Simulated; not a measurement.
Basis sets compared for GaCl2Me (CH₃Cl₂Ga). The state is a singlet with charge 0. Geometry r2SCAN-D4/def2-SVP. The program on 4 threads of Arm Neoverse V2 on a shared host; times are rough, and most runs start from earlier orbitals.

```xyz
7

Ga    0.785    0.168   -0.475
Cl    1.441    2.150   -0.979
Cl    2.124   -1.379   -1.126
C    -0.856   -0.187    0.496
H    -0.654   -0.098    1.575
H    -1.214   -1.204    0.286
H    -1.625    0.550    0.223
```

Binding counts from free atoms (Ga doublet, Cl doublet, C triplet, H doublet) in the same basis, without a counterpoise term.

| level | functions | energy (Eh) | HOMO (eV) | LUMO (eV) | binding per atom (eV) | wall time |
| --- | --- | --- | --- | --- | --- | --- |
| HF/STO-3G | 44 | -2849.3437 | -9.16 | 3.93 | – | 0.15 s |
| HF/def2-TZVP | 171 | -2882.0364 | -11.83 | 1.71 | 2.59 | 1.9 s |
| PBE-D4/def2-SVP | 97 | -2883.9990 | -7.28 | -1.82 | 3.46 | 0.9 s |
| PBE-D4/def2-TZVP | 171 | -2884.6118 | -7.47 | -2.00 | 3.44 | 1.4 s |
| r2SCAN-D4/def2-TZVP | 171 | -2885.2401 | -7.80 | -1.77 | 3.44 | 3.1 s |
| PBE0-D4/def2-SVP | 97 | -2884.1272 | -8.69 | -1.07 | 3.43 | 1.1 s |
| PBE0-D4/def2-TZVP | 171 | -2884.7339 | -8.80 | -1.21 | 3.41 | 2.8 s |

Problem. Estimate the rows for PBE-D4/def2-TZVPD, r2SCAN-D4/def2-TZVPD, PBE0-D4/def2-TZVPD.

Solution. 
| level | functions | energy (Eh) | HOMO (eV) | LUMO (eV) | binding per atom (eV) | wall time |
| --- | --- | --- | --- | --- | --- | --- |
| PBE-D4/def2-TZVPD | 210 | -2884.6138 | -7.52 | -2.07 | 3.44 | 2.9 s |
| r2SCAN-D4/def2-TZVPD | 210 | -2885.2414 | -7.83 | -1.81 | 3.44 | 5 s |
| PBE0-D4/def2-TZVPD | 210 | -2884.7354 | -8.83 | -1.26 | 3.42 | 4.3 s |
